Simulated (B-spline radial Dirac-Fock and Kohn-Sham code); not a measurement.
**Binding energies of Ac⁷⁺**

System: the Ac⁷⁺ ion, configuration 1s2 2s2 2p6 3s2 3p6 3d10 4s2 4p6 4d10 4f14 5s2 5p6 5d10 6s2 6p2; nuclear rms radius 5.6697 fm (A = 227).

Input of the calculation (task.json; shells as n, l, electrons):

```json
{"items": [{
  "Z": 89,
  "q": 7,
  "cfg": [[1, 0, 2], [2, 0, 2], [2, 1, 6], [3, 0, 2], [3, 1, 6], [3, 2, 10], [4, 0, 2], [4, 1, 6], [4, 2, 10], [4, 3, 14], [5, 0, 2], [5, 1, 6], [5, 2, 10], [6, 0, 2], [6, 1, 2]],
  "A": 227,
  "rrms": 5.6697,
  "do": ["binding"]
}]}
```

Launch: `python xray_run.py task.json out`

Model: ΔSCF Dirac-Fock with Breit, self-energy and vacuum polarisation, finite nucleus, configuration average. Program: an atomic code on a B-spline grid. The model has no electron correlation. Energies are counted from the vacuum level.

All terms are in eV, carry their sign (relaxation lowers the binding energy) and add up to the binding energy; ⟨r⟩ is the mean radius of the orbital in the initial state.

```tsv
subshell	−ε (Koopmans)	relaxation	Breit	self-energy	vacuum polarisation	binding energy	⟨r⟩ (bohr)
K (1s)	107597.3	-98.17	-427.56	-298.74	71.17	106844.0	0.014
L1 (2s)	20090.0	-57.45	-52.05	-47.72	10.89	19943.7	0.059
L2 (2p1/2)	19325.0	-63.04	-86.14	-3.40	1.11	19173.5	0.048
L3 (2p3/2)	16071.0	-57.58	-47.19	-4.27	-0.34	15961.6	0.058
M1 (3s)	5149.8	-30.89	-10.08	-11.18	2.53	5100.2	0.154
M2 (3p1/2)	4803.8	-32.40	-17.13	-1.06	0.28	4753.5	0.146
M3 (3p3/2)	4052.6	-29.40	-8.69	-1.10	-0.11	4013.3	0.163
M4 (3d3/2)	3502.3	-32.96	-7.48	0.75	-0.12	3462.5	0.141
M5 (3d5/2)	3348.6	-31.96	-4.88	0.35	-0.11	3312.0	0.146
N1 (4s)	1383.1	-12.31	-2.21	-2.91	0.66	1366.3	0.337
N2 (4p1/2)	1227.8	-12.43	-3.89	-0.21	0.07	1211.3	0.337
N3 (4p3/2)	1032.8	-10.86	-1.67	-0.22	-0.04	1020.1	0.371
N4 (4d3/2)	783.0	-11.04	-1.16	0.23	-0.04	771.0	0.370
N5 (4d5/2)	746.6	-10.57	-0.55	0.14	-0.04	735.6	0.380
N6 (4f5/2)	417.7	-11.17	0.09	0.20	-0.03	406.8	0.375
N7 (4f7/2)	408.6	-10.92	0.36	0.16	-0.03	398.2	0.380
O1 (5s)	371.4	-3.18	-0.44	-0.67	0.15	367.3	0.718
O2 (5p1/2)	310.3	-3.02	-0.76	-0.01	0.01	306.5	0.752
O3 (5p3/2)	266.5	-2.46	-0.26	-0.02	-0.01	263.8	0.827
O4 (5d3/2)	173.8	-2.01	-0.10	0.07	-0.01	171.7	0.931
O5 (5d5/2)	167.3	-1.86	0.00	0.05	-0.01	165.4	0.959
P1 (6s)	118.7	-0.40	-0.09	-0.15	0.04	118.0	1.523
P2,3 (6p)	95.00	-0.26	-0.09	0.00	0.00	94.65	1.797
```

For the deepest level, K (1s), the Breit terms make up -0.400 % of the binding energy, QED -0.213 % and orbital relaxation -0.092 %.

Spin-orbit splittings: 2p 3211.9 eV, 3p 740.2 eV, 3d 150.5 eV, 4p 191.3 eV, 4d 35.44 eV, 4f 8.59 eV, 5p 42.77 eV, 5d 6.29 eV.

Going to the tabulated ground configuration of the next ion removes an electron from P2,3 (6p), computed at 94.65 eV. NIST lists 98.9 ± 2.1 eV as the ionisation energy of this species (theoretical), +4.25 eV from the computed value. Where a p, d or f shell is open in either ion the computed value averages over both j values and all terms, while the table refers to the lowest levels; that difference holds spin-orbit splitting (largest in heavy or highly charged ions), term energies where several electrons share open shells, and correlation, and it can reach 10 % or more.
